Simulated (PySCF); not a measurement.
## Ionisation energy of Db⁷⁸⁺ by level of theory

Db⁷⁸⁺ [Ar] 3d9 [3d3/2^4 3d5/2^5, M_J = 5/2] → Db⁷⁹⁺ [Ar] 3d8 [3d3/2^4 3d5/2^4, M_J = 4], as a difference of total energies. All numbers are calculated (PySCF 2.14, the two-component X2C-1e Hamiltonian, in an even-tempered Gaussian basis (15 s from 31 bohr⁻², ratio 2.8; 13 p from 41 bohr⁻², ratio 2.8; 8 d from 41 bohr⁻², ratio 2.8; 3 f from 140 bohr⁻², ratio 3)). Correlated levels: [Ne] frozen; the 60 highest virtual spinors dropped. "Screened" scales the spin-orbit matrix elements by Boettger's factors to mimic the two-electron term; Breit and QED terms are absent.

| method | ionisation energy (eV) |
| --- | --- |
| GHF (spin-free) | 10762.4 |
| GMP2 (spin-free) | 10763.8 |
| GHF (screened spin-orbit) | 10620.4 |
| GMP2 (screened spin-orbit) | 10621.9 |

Breit and QED terms and the two-electron picture change are absent.

The spin-free rows relax to the high-spin LS determinant and lack the spin-orbit shift.

The labels give the starting determinants; with spin-orbit coupling the two ends relaxed to ⟨J²⟩ = 8.75, ⟨L²⟩ = 6.33, ⟨S²⟩ = 1.08 and ⟨J²⟩ = 20.00, ⟨L²⟩ = 13.73, ⟨S²⟩ = 1.97.

For comparison: 10610 ± 120 eV (theoretical estimate listed by NIST; NIST Atomic Spectra Database, ionization energies).
